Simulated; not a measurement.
Start from `CC(F)OC=N` and change one atom or group to get `CC(F)[O][GaH][NH2]`.

PBE0-D4/def2-TZVP geometries, multiplicity 1. Each molecule was computed in one conformer, which needn't be the lowest.

Scalar relativity is left out up to krypton.

```csv
property,`CC(F)OC=N`
size of the dipole moment (PBE/def2-TZVPP) / D,2.01
HOMO energy (PBE/def2-TZVPP) / eV,-6.64
HOMO–LUMO gap (PBE0/def2-TZVPP) / eV,8.46
HOMO–LUMO gap (PBE/def2-TZVPP) / eV,5.75
LUMO energy (B3LYP/def2-TZVPP) / eV,-0.05
HOMO–LUMO gap (ωB97M-V/def2-TZVPP) / eV,13.12
```

Problem. What does the change do to each property? (An estimate is asked.)

Solution. The program gave:
| property | `CC(F)[O][GaH][NH2]` | shift |
| --- | --- | --- |
| size of the dipole moment (PBE/def2-TZVPP) / D | 1.53 | -0.48 |
| HOMO energy (PBE/def2-TZVPP) / eV | -5.98 | 0.66 |
| HOMO–LUMO gap (PBE0/def2-TZVPP) / eV | 7.15 | -1.31 |
| HOMO–LUMO gap (PBE/def2-TZVPP) / eV | 4.95 | -0.80 |
| LUMO energy (B3LYP/def2-TZVPP) / eV | -0.52 | -0.47 |
| HOMO–LUMO gap (ωB97M-V/def2-TZVPP) / eV | 11.19 | -1.93 |

With PBE0 the HOMO rises by 0.82 eV and the LUMO falls by 0.49 eV, so the gap narrows by about 1.31 eV. PBE moves the HOMO by 0.66 eV and ωB97M-V by 0.85 eV. Dipoles are sizes alone; their direction can turn.

B3LYP here is the variant with VWN-RPA as its local correlation; programs differ in this.

Positive LUMOs are unbound, so they and the gaps depend on the basis.

Wall-clock times of runs on species here (12 to 13 atoms): PBE0-D4/def2-TZVPP single point (2 runs), 2.9 to 7.5 s each on 2 to 4 threads, plus one NVIDIA H100 GPU for one of the runs; PBE0-D4/def2-TZVP vibrational analysis, 1.9 min on one NVIDIA H100 GPU, with 2 threads. They ran on AMD EPYC 7R13 or Arm Neoverse V1. The hosts and some GPUs were shared, so the times are rough. The program was a development build.
